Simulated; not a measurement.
Bh+, configuration [Rn] 5f14 6d4 7s2 (the NIST ground configuration). Calculated with a radial shooting solver on a logarithmic mesh with Libxc functionals: Dirac Kohn-Sham, PBE, spin-unpolarised, spherical densities, finite nucleus; open shells fill j = l - 1/2 first; Fermi nuclear charge, rms radius 5.97 fm (estimated from 0.836 A^(1/3) + 0.57 fm).

Unscreened Slater integrals over Kohn-Sham orbitals (hartree). Large and small components are both included. Empty in this configuration: 6d5/2.

\begin{tabular}{lr}
integral & value \\ \hline
F0(6d3/2,6d3/2) & 0.45456 \\
F2(6d3/2,6d3/2) & 0.23818 \\
F0(6d3/2,7s1/2) & 0.37221 \\
G2(6d3/2,7s1/2) & 0.13215 \\
F0(6d3/2,5f7/2) & 0.57299 \\
F2(6d3/2,5f7/2) & 0.17139 \\
G3(6d3/2,5f7/2) & 0.059698 \\
G5(6d3/2,5f7/2) & 0.046535 \\
F0(6d3/2,5f5/2) & 0.57478 \\
F2(6d3/2,5f5/2) & 0.16705 \\
G1(6d3/2,5f5/2) & 0.066394 \\
G3(6d3/2,5f5/2) & 0.055538 \\
F0(6d3/2,6d5/2) & 0.43770 \\
F2(6d3/2,6d5/2) & 0.22808 \\
G2(6d3/2,6d5/2) & 0.22706 \\
G4(6d3/2,6d5/2) & 0.15013 \\
F0(7s1/2,7s1/2) & 0.33146 \\
F0(7s1/2,5f7/2) & 0.42218 \\
G3(7s1/2,5f7/2) & 0.019044 \\
F0(7s1/2,5f5/2) & 0.42301 \\
G3(7s1/2,5f5/2) & 0.018276 \\
F0(7s1/2,6d5/2) & 0.36405 \\
G2(7s1/2,6d5/2) & 0.14482 \\
F0(5f7/2,5f7/2) & 1.0731 \\
F2(5f7/2,5f7/2) & 0.54109 \\
F4(5f7/2,5f7/2) & 0.35780 \\
F6(5f7/2,5f7/2) & 0.26464 \\
F0(5f7/2,5f5/2) & 1.0870 \\
F2(5f7/2,5f5/2) & 0.54805 \\
F4(5f7/2,5f5/2) & 0.36253 \\
G2(5f7/2,5f5/2) & 0.54669 \\
G4(5f7/2,5f5/2) & 0.36178 \\
G6(5f7/2,5f5/2) & 0.26769 \\
F0(5f7/2,6d5/2) & 0.53789 \\
F2(5f7/2,6d5/2) & 0.14929 \\
F4(5f7/2,6d5/2) & 0.072754 \\
G1(5f7/2,6d5/2) & 0.056778 \\
G3(5f7/2,6d5/2) & 0.047870 \\
G5(5f7/2,6d5/2) & 0.037645 \\
F0(5f5/2,5f5/2) & 1.1015 \\
F2(5f5/2,5f5/2) & 0.55581 \\
F4(5f5/2,5f5/2) & 0.36794 \\
F0(5f5/2,6d5/2) & 0.53937 \\
F2(5f5/2,6d5/2) & 0.14528 \\
F4(5f5/2,6d5/2) & 0.069739 \\
G1(5f5/2,6d5/2) & 0.051490 \\
G3(5f5/2,6d5/2) & 0.044423 \\
G5(5f5/2,6d5/2) & 0.035201 \\
F0(6d5/2,6d5/2) & 0.42276 \\
F2(6d5/2,6d5/2) & 0.22068 \\
F4(6d5/2,6d5/2) & 0.14564 \\
\end{tabular}

The calculation behind this took 0.18 s on one thread (processor not recorded).
